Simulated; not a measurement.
**CH4FGaO+: where a starting geometry ends**

The starting geometry of this gas-phase doublet was optimised with GFN2-xTB.

```csv
atom,x (Å),y (Å),z (Å)
C,1.5442,0.3164,-0.5734
F,0.6417,-0.6916,-0.4940
Ga,-0.1554,1.5662,0.7049
O,-1.8857,0.5379,-0.2470
H,2.4258,0.1106,0.0255
H,-1.8860,-0.3517,-0.6325
H,1.6607,0.6649,-1.5949
H,-2.7958,0.8639,-0.2915
```

Problem. Predict what becomes of its bonds when it is optimised with PBE0-D3(BJ)/def2-SVP.

Solution. New bonds form, giving a structure given below by its coordinates. Contacts that close: C1–Ga3 (2.47 → 2.12 Å), Ga3–O4 (2.23 → 2.08 Å).

The energy falls by 0.28 eV over 16 steps:

```
step  E − E(last) (eV)
   1             0.277
   3             0.085
   4             0.036
   6             0.011
   8             0.004
   9             0.002
  11             0.000
  13             0.000
  14             0.000
  16             0.000
```

Final geometry (Å):

```xyz
8

C     1.2857    0.3038   -0.5418
F     0.5171   -0.7388   -0.9199
Ga   -0.0653    1.7601    0.2056
O    -1.7095    0.5387   -0.1675
H     1.9568    0.0391    0.2902
H    -1.5854   -0.3437   -0.5561
H     1.8044    0.7635   -1.3975
H    -2.6542    0.6940   -0.0157
```

Frequencies at the end are all real (lowest 47 cm⁻¹). Open shells are spin-unrestricted. Run with an electronic-structure code, 68 s on 2 threads of Intel(R) Xeon(R) Platinum 8488C (Sapphire Rapids), with other jobs on the host.
